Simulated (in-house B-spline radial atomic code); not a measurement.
Bh87+: [Ar] 3d2

Computed with a radial B-spline atomic code at the basis-set limit: Dirac-Hartree-Fock, average of configuration, Fermi nucleus of rms radius 5.97332 fm.

Z_r = [3n² - l(l+1)]/(2<r>); Z_e = n√(-2ε); the last column is Slater's effective charge. Values are occupation-weighted means over j. An effective charge above Z reflects the relativistic contraction of the inner shells.

```
shell  electrons   ε (eV)  <r> (bohr)     Z_r     Z_e  Slater
   1s          2  -178440     0.01069  140.26  114.52  106.70
   2s          2   -42008     0.04365  137.44  111.13  102.85
   2p          6   -35373     0.04249  117.66  101.98  102.85
   3s          2   -16203      0.1109  121.72  103.53   95.75
   3p          6   -14290      0.1153  108.41   97.23   95.75
   3d          2   -12828      0.1062   98.87   92.12   88.65
```

The least bound orbital is 3d5/2 at -12660 eV, while the most diffuse is 3p3/2 (<r> = 0.1217 bohr against 0.1083 bohr): energy order and size order differ.

Spin-orbit splittings of the orbital energies (j = l + 1/2 above j = l - 1/2 when positive): 2p 8507 eV, 3p 2265 eV, 3d 427.4 eV.

For the 1s electron the small component carries 18.3 % of the norm, the zero-frequency Breit interaction raises the level by 870.9 eV, self-energy by 672.9 eV, and vacuum polarisation lowers it by 215.9 eV.

The density falls to 0.001 bohr⁻³ at 0.4028 bohr; Σ<r²> = 0.16685 bohr² gives, by the non-relativistic formula and without the paramagnetism of open shells, a Langevin diamagnetic susceptibility of -0.1321×10⁻⁶ cm³/mol.

A run of the calculation behind this took 0.34 s of wall time on one thread (processor not recorded).
